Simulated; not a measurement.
Reactions of C2H8B2O, SMILES `BCB(C)O`.

Isolated molecules relaxed with PBE0-D4/def2-TZVP; ΔE leaves out vibrations. CCSD(T)/CBS adds triple-zeta CCSD(T) − MP2 to the extrapolated MP2 energy (def2 sets, frozen cores). This one scheme is used for every species. Functionals use def2-TZVPP. def2 core potentials past Kr. For Br, I, Se outer-core shells are correlated without core-valence functions, which leaves a few kJ/mol of doubt a bond. Scalar relativity is left out up to krypton. One conformer a species, not always the lowest. Close contacts that the SMILES don't draw, and that count in the energies: I···B 2.50 Å in `BCI`; Br···B 2.32 Å in `BCBr`.

```json
{"reaction": "`BCB(C)O` + HI → `BCI` + `CBO`", "ωB97M-V (kJ/mol)": "42", "PBE0-D4 (kJ/mol)": "38", "CCSD/CBS(def2) (kJ/mol)": "36"}
{"reaction": "`BCB(C)O` + HBr → `BCBr` + `CBO`", "ωB97M-V (kJ/mol)": "62", "PBE0-D4 (kJ/mol)": "60", "CCSD/CBS(def2) (kJ/mol)": "61"}
{"reaction": "`BCB(C)O` + H₂ → `CBO` + `BC`", "ωB97M-V (kJ/mol)": "-2", "PBE0-D4 (kJ/mol)": "-1", "CCSD/CBS(def2) (kJ/mol)": "-8"}
{"reaction": "`BCB(C)O` + H₂Se → `CB(O)[SeH]` + `BC`", "ωB97M-V (kJ/mol)": "-43", "PBE0-D4 (kJ/mol)": "-46", "CCSD/CBS(def2) (kJ/mol)": "-47"}
{"reaction": "`BCB(C)O` + `OCF` → `CB(O)OCF` + `BC`", "ωB97M-V (kJ/mol)": "-111", "PBE0-D4 (kJ/mol)": "-105", "CCSD/CBS(def2) (kJ/mol)": "-112"}
{"reaction": "`BCB(C)O` + `O[SiH]([SiH3])Cl` → `BO[SiH]([SiH3])Cl` + `CB(C)O`", "ωB97M-V (kJ/mol)": "-116", "PBE0-D4 (kJ/mol)": "-111", "CCSD/CBS(def2) (kJ/mol)": "-118"}
{"reaction": "`BCB(C)O` + `[SiH3]S` → `CS[SiH3]` + `BCBO`", "ωB97M-V (kJ/mol)": "65", "PBE0-D4 (kJ/mol)": "64", "CCSD/CBS(def2) (kJ/mol)": "64"}
{"reaction": "`BCB(C)O` + H₂S → `BS` + `CB(C)O`", "ωB97M-V (kJ/mol)": "-81", "PBE0-D4 (kJ/mol)": "-84", "CCSD/CBS(def2) (kJ/mol)": "-81"}
{"reaction": "`BCB(C)O` + `C=C(N)O` → `C=C(O)NC` + `BCBO`", "ωB97M-V (kJ/mol)": "76", "PBE0-D4 (kJ/mol)": "75", "CCSD/CBS(def2) (kJ/mol)": "74"}
{"reaction": "`BCB(C)O` + CH₃SH → `CSB(C)O` + `BC`", "ωB97M-V (kJ/mol)": "-54", "PBE0-D4 (kJ/mol)": "-57", "CCSD/CBS(def2) (kJ/mol)": "-54"}
```

Give the CCSD(T)/CBS values in the same order. (Estimate.)

The calculation gave: 31, 58, -2, -47, -110, -116, 63, -82, 74, -56 kJ/mol.

Largest T1 diagnostic: 0.015, for `BS`.

Wall-clock times of runs on species here (2 to 13 atoms): PBE0-D4/def2-TZVPP single point (24 runs), 0.05 to 6 s each; B97M-V/def2-TZVPP single point (23 runs), 0.15 to 18 s each; wB97M-V/def2-TZVPP single point (24 runs), 0.15 to 20 s each; PBE0-D4/def2-TZVP relaxation (24 runs), 0.15 s to 1.8 min each; CCSD(T)/def2-TZVPP single point (24 runs), 0.1 s to 4.2 min each; PBE0-D4/def2-TZVP vibrational analysis (23 runs), 0.15 s to 3.7 min each. They ran on 2 to 4 threads of various AMD EPYC, Arm Neoverse and Intel Xeon processors (where recorded). Some hosts were shared, and the program was a development build.
